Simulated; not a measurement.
The O5–H6 bond of BFH4O (SMILES BF.O) is stretched (multiplicity 1, the rest rigid).
Geometry at rest (charge 0, multiplicity 1):
```xyz
7

B     -0.697     0.242     0.153
H     -0.933     0.391     1.321
H     -1.550    -0.179    -0.580
F      0.157     1.168    -0.401
O      0.346    -1.196     0.246
H      1.124    -0.971     0.776
H      0.663    -1.398    -0.646
```

Cores are frozen in the correlated methods.

The values were computed with an electronic-structure code. Values without a source in brackets are computed.

Energies above the point at 0.968 Å (the B3LYP-D3(BJ) bond length), FIC-MRCISD+Q on CASSCF(4,3)/cc-pVTZ (kcal/mol): 6.23 at 0.871 Å; 4.98 at 1.065 Å; 124.91 at 3.097 Å.

**Question.** Take the last value as the depth D of a Morse curve D(1 − e^(−a(R − R₀)))², fit a and R₀ to the two near points, and test it at 1.307 and 1.694 Å.

**Answer.** 
With D = 124.9, both near points (counted from the curve's value at 0.968 Å) are met by a = 2.20 Å⁻¹ and R₀ = 0.963 Å, so k = 2Da² = 1207 kcal/(mol Å²). The curve then gives 35.1 and 79.8 kcal/mol; the level itself gives 35.4 and 84.2, so Morse is off by -0.3 and -4.3.

Doubts at one or more of the structures used: active orbitals that take no part (FIC-MRCISD+Q on CASSCF(4,3)/cc-pVTZ).
